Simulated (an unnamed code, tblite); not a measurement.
Spin states of cis-[MnF2(acac)2]- (C10H14F2MnO4⁻), formally d⁴, each relaxed with PBE-D4/def2-SVP in the unnamed code. Electronic energies in the gas phase.

The xTB rows come from tblite. Correlated methods freeze 21 core orbitals; core or outer-core shells of Mn are correlated, in sets that lack core-valence functions. The rows differ in basis, and correlated rows in double-zeta sets carry the largest basis error. Single mean-field runs in def2-TZVP are fitted with def2-universal-jkfit. The name describes the quintet; other states may take another shape.

Triplet geometry:

```tsv
atom	x (Å)	y (Å)	z (Å)
Mn1	1.2525	-0.1096	0.1154
F2	2.3119	-0.7987	1.3917
F3	2.6108	0.3848	-0.9529
O4	-0.3252	-0.7388	1.0889
C5	-0.8049	-0.1887	2.1394
C6	-1.9067	-0.9746	2.8267
C7	-0.4057	1.0655	2.6601
C8	0.5897	1.8787	2.0734
C9	0.8903	3.2433	2.6672
O10	1.3006	1.5799	1.0495
H11	-2.3977	-0.4066	3.6409
H12	-2.6677	-1.2768	2.0769
H13	-1.4890	-1.9141	3.2485
H14	-0.9200	1.4433	3.5561
H15	0.3087	3.4481	3.5878
H16	0.6708	4.0350	1.9188
H17	1.9754	3.3149	2.8939
O18	1.1891	-1.7933	-0.8218
C19	0.6436	-1.9811	-1.9674
C20	0.8301	-3.3788	-2.5281
C21	-0.0861	-1.0227	-2.7055
C22	-0.3740	0.2805	-2.2350
C23	-1.1915	1.2296	-3.0916
O24	-0.0120	0.7522	-1.1017
H25	0.3812	-4.1245	-1.8377
H26	0.3789	-3.5012	-3.5323
H27	1.9145	-3.6130	-2.5829
H28	-0.4798	-1.3183	-3.6893
H29	-1.6136	0.7420	-3.9921
H30	-0.5585	2.0847	-3.4130
H31	-2.0157	1.6584	-2.4838
```

Quintet geometry:

Cartesian coordinates in Å:
```
Mn -0.156 1.591 0.205
F -0.200 2.411 -1.387
F -0.308 3.091 1.159
O -0.024 -0.175 -0.770
C 0.818 -0.448 -1.692
C 0.352 -1.509 -2.675
C 2.084 0.144 -1.862
C 2.627 1.119 -0.970
C 3.990 1.722 -1.305
O 2.069 1.537 0.078
H 1.139 -1.821 -3.389
H -0.013 -2.395 -2.115
H -0.517 -1.112 -3.240
H 2.690 -0.170 -2.725
H 4.536 1.171 -2.096
H 4.606 1.770 -0.385
H 3.837 2.769 -1.644
O -2.308 1.019 0.269
C -2.720 -0.032 0.825
C -4.092 -0.539 0.385
C -2.012 -0.783 1.811
C -0.726 -0.451 2.286
C -0.105 -1.300 3.386
O 0.009 0.512 1.887
H -4.005 -0.934 -0.650
H -4.502 -1.336 1.037
H -4.801 0.313 0.344
H -2.508 -1.662 2.249
H -0.776 -2.103 3.748
H 0.182 -0.647 4.235
H 0.835 -1.751 3.003
```

Run but left out: HF/def2-SVP, HF/def2-TZVP, PBE-QIDH/def2-TZVP, MP2/def2-SVP (triplet: ⟨S²⟩ 2.23 to 2.36, where a pure state has 2.00).

The singlet was relaxed too but is left out (at the level of its geometry, an occupied level 0.26 eV above an empty one); at PBE0-D4/def2-TZVP it lies 2.63 eV above the lowest shown.

| level | quintet − triplet (kcal/mol) | lowest of these | remarks |
| --- | --- | --- | --- |
| GFN1-xTB | 31.6 | triplet | – |
| GFN2-xTB | 30.6 | triplet | – |
| PBE-D4/def2-TZVP | -6.3 | quintet | HOMO above zero (triplet), spin-contaminated (⟨S²⟩ 2.19) (triplet) |
| BLYP-D4/def2-TZVP | -6.2 | quintet | HOMO above zero (triplet), spin-contaminated (⟨S²⟩ 2.16) (triplet) |
| r2SCAN-D4/def2-TZVP | -14.4 | quintet | HOMO above zero (triplet), spin-contaminated (⟨S²⟩ 2.24) (triplet) |
| PBE0-D4/def2-TZVP | -24.2 | quintet | – |
| RPA@PBE/def2-SVP | -25.2 | quintet | spin-contaminated (⟨S²⟩ 2.19) (triplet) |

```json
{"state": "triplet", "donor atoms": "6", "mean metal–ligand distance (Å)": "1.894", "range (Å)": "1.80–1.96", "Mulliken spin on the metal (PBE0)": "2.06"}
{"state": "quintet", "donor atoms": "6", "mean metal–ligand distance (Å)": "2.010", "range (Å)": "1.78–2.23", "Mulliken spin on the metal (PBE0)": "3.93"}
```

⟨S²⟩ at PBE0-D4/def2-TZVP: triplet 2.04 (pure 2.00), quintet 6.03 (pure 6.00).

Change of the quintet − triplet gap on mixing in exact exchange, in kcal/mol: PBE to PBE0 (25 % exact exchange) -17.8.

The xTB methods have no term that favours high spin, so they put low spin too low.

Run times behind this (inputs of 31 atoms; wall time, on AMD EPYC 7R13 plus one NVIDIA H100 GPU): PBE-D4/def2-TZVP single point in the unnamed code (2 runs), 4.3 to 5.5 s each on one NVIDIA H100 GPU, with 2 threads; BLYP-D4/def2-TZVP single point in the unnamed code (2 runs), 5.5 s each on one NVIDIA H100 GPU, with 2 threads; PBE0-D4/def2-TZVP single point in the unnamed code (2 runs), 6 to 8.5 s each on one NVIDIA H100 GPU, with 2 threads; r2SCAN-D4/def2-TZVP single point in the unnamed code (2 runs), 6 to 8.5 s each on one NVIDIA H100 GPU, with 2 threads; PBE-D4/def2-SVP relaxation in the unnamed code (2 runs), 91 s to 2.6 min each on one NVIDIA H100 GPU, with 2 threads. Each time covers all that its run computed. The hosts and some GPUs were shared, so the times are rough. The unnamed code was a development build.
